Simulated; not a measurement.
The numbers below are computed, except where a source is named.
Rf12+, 92 electrons, occupied as [Hg] 5f(5/2: 6, 7/2: 5) 6p(1/2: 1, 3/2: 0) (not the ground configuration). Code: a radial shooting solver on a logarithmic mesh with Libxc functionals. Model: Dirac Kohn-Sham, PBE, spin-unpolarised, spherical densities, finite nucleus; Fermi nuclear charge, rms radius 5.95 fm (estimated from 0.836 A^(1/3) + 0.57 fm).

Normalised radial functions P(r) = r R(r) (large component), r in bohr:

r	5p3/2	5f7/2
0.0008493	0.0038	0.0000
0.0009808	0.0050	0.0000
0.001133	0.0064	0.0000
0.001308	0.0083	0.0000
0.001511	0.0108	0.0000
0.001745	0.0139	0.0000
0.002015	0.0179	0.0000
0.002309	0.0226	0.0000
0.002666	0.0289	0.0000
0.003079	0.0369	0.0000
0.003556	0.0470	0.0000
0.004107	0.0595	0.0000
0.004743	0.0750	0.0000
0.005477	0.0940	0.0000
0.006275	0.1157	0.0001
0.007247	0.1431	0.0001
0.00837	0.1754	0.0002
0.009666	0.2127	0.0003
0.01116	0.2548	0.0005
0.01289	0.3008	0.0008
0.01489	0.3488	0.0013
0.01706	0.3933	0.0021
0.0197	0.4354	0.0034
0.02275	0.4663	0.0056
0.02628	0.4784	0.0091
0.03035	0.4628	0.0146
0.03505	0.4107	0.0230
0.04047	0.3151	0.0358
0.04637	0.1824	0.0534
0.05355	0.0015	0.0801
0.06185	-0.2056	0.1174
0.07142	-0.4110	0.1678
0.08249	-0.5746	0.2330
0.09526	-0.6507	0.3132
0.11	-0.5984	0.4052
0.126	-0.4129	0.4968
0.1456	-0.0878	0.5868
0.1681	0.3096	0.6526
0.1942	0.6778	0.6734
0.2242	0.8977	0.6280
0.259	0.8720	0.5008
0.2991	0.5665	0.2878
0.3426	0.0683	0.0186
0.3957	-0.5564	-0.3107
0.457	-1.1166	-0.6435
0.5278	-1.4676	-0.9308
0.6095	-1.5418	-1.1295
0.7039	-1.3682	-1.2142
0.8129	-1.0471	-1.1837
0.9314	-0.7139	-1.0664
1.076	-0.4136	-0.8788
1.242	-0.2054	-0.6622
1.435	-0.0861	-0.4522
1.657	-0.0299	-0.2765
1.913	-0.0084	-0.1489
2.21	-0.0018	-0.0689
2.532	-0.0003	-0.0283
2.924	0.0000	-0.0090
3.377	0.0000	-0.0023
3.9	0.0000	-0.0004

5p3/2: eigenvalue -509.36 eV, 3 radial nodes at r = 0.0536, 0.150, 0.348 bohr, <r> = 0.618 bohr, 90 % of the charge inside 0.876 bohr. 5f7/2: eigenvalue -210.22 eV, 1 radial node at r = 0.346 bohr, <r> = 0.836 bohr, 90 % of the charge inside 1.25 bohr.

Timing: the calculation behind this took 0.25 s (wall time) on one thread (processor not recorded).
